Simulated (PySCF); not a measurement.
Dipole moment and polarisability of Cu(NH3)(CN)

Cu(NH3)(CN), CH3CuN2 (singlet state).
Geometry (PBE0-D3(BJ)/def2-SVP, Å), atoms numbered from 1 in this order:
```
atom  x, y, z in Å
Cu1    0.002    0.004   -0.588
N2    -0.001   -0.014    1.368
H3    -0.188    0.911    1.759
H4     0.894   -0.321    1.752
H5    -0.714   -0.642    1.744
C6     0.004    0.024   -2.435
N7     0.003    0.039   -3.600
```

Level: PBE0/def2-SVPD (PySCF), static field, nuclei fixed, core orbitals frozen in the response. The polarisability tensor in these axes (au):

```
x   39.23  0.00 -0.01
y    0.00 39.23 -0.30
z   -0.01 -0.30 65.22
```

Question: Diagonalise the tensor; give its mean and Δα, where Δα² is half the sum of the squared differences of the eigenvalues.

Answer: Principal values 39.23, 39.23 and 65.22 au; mean 47.89 au = 7.10 Å³ = 7.90 × 10⁻⁴⁰ C²·m²/J; Δα = 25.99 au (54 % of the mean).

Question: What is the dipole moment, and where does it point?

Answer: (-0.01, -0.12, 11.21) D, 11.21 D in size, pointing from the negative to the positive side. Measured along this direction, the outermost atoms are N7 at the negative end and H4, H5 and H3 at the positive end.

Question: What are the principal values of the traceless quadrupole moment, Θ = ½Σq(3rr − r²1), about the centre of nuclear charge?

Answer: -5.60, 2.80, 2.80 D·Å. The values depend on the origin, since the dipole doesn't vanish. The electronic extent ⟨r²⟩ about the same centre is 526 bohr², a root-mean-square distance of 1.68 Å for the 52 electrons.

Question: Find the Langevin capture rate constant for H3O+ (19.018 u) meeting this molecule (105.959 u), k = 2.342 × 10⁻⁹ cm³/s × √(α in Å³ / reduced mass in u).

Answer: The reduced mass is 16.12 u, so k = 1.55 × 10⁻⁹ cm³/s. The formula leaves out the permanent dipole, which adds to the capture rate.

Question: In a dilute gas of rigid molecules at 400 K, how does the orientational term μ²/3kT compare with the electronic polarisability?

Answer: In Gaussian units μ²/3kT = 758.06 Å³ against 7.10 Å³, a ratio of 106.81; the Debye molar polarisation (4π/3)N_A(α + μ²/3kT) is 1930.1 cm³/mol, leaving out the vibrational part.

Question: Refractivity n − 1 of an ideal gas of it at 298.15 K and 1 atm, from the electronic α?

Answer: N = p/kT = 2.4615 × 10¹⁹ cm⁻³, so n − 1 = 2π × N × 7.10 × 10⁻²⁴ cm³ = 1098 × 10⁻⁶ at long wavelengths, for an ideal gas.

Question: Sum over states: ᾱ = Σ f/ω², ω in Eh. What share falls to these 15 lowest TDDFT singlets (eV, f)? 4.92, 0.0236; 5.18, 0.0000; 5.18, 0.0000; 5.52, 0.0000; 5.52, 0.0000; 5.80, 0.1127; 5.80, 0.1127; 5.92, 0.0000; 5.98, 0.0000; 5.98, 0.0000; 6.33, 0.0000; 6.33, 0.0000; 6.38, 0.0241; 6.44, 0.0029; 6.44, 0.0029.

Answer: They add up to 6.23 au, 13.0 % of the 47.89 au; the largest single term is 2.48 au, from the state at 5.80 eV. Terms in order: 0.72, 0.00, 0.00, 0.00, 0.00, 2.48, 2.48, 0.00, 0.00, 0.00, 0.00, 0.00, 0.44, 0.05, 0.05 au. Higher excitations give the rest. The strengths listed sum to 0.279.

Geometry: PBE0-D3(BJ)/def2-SVP; no solvent, vibrations or thermal averaging.

The TDDFT PBE0/def2-SVPD run behind this (7 atoms in its input) needed 13 s of wall time on one thread (processor not recorded).
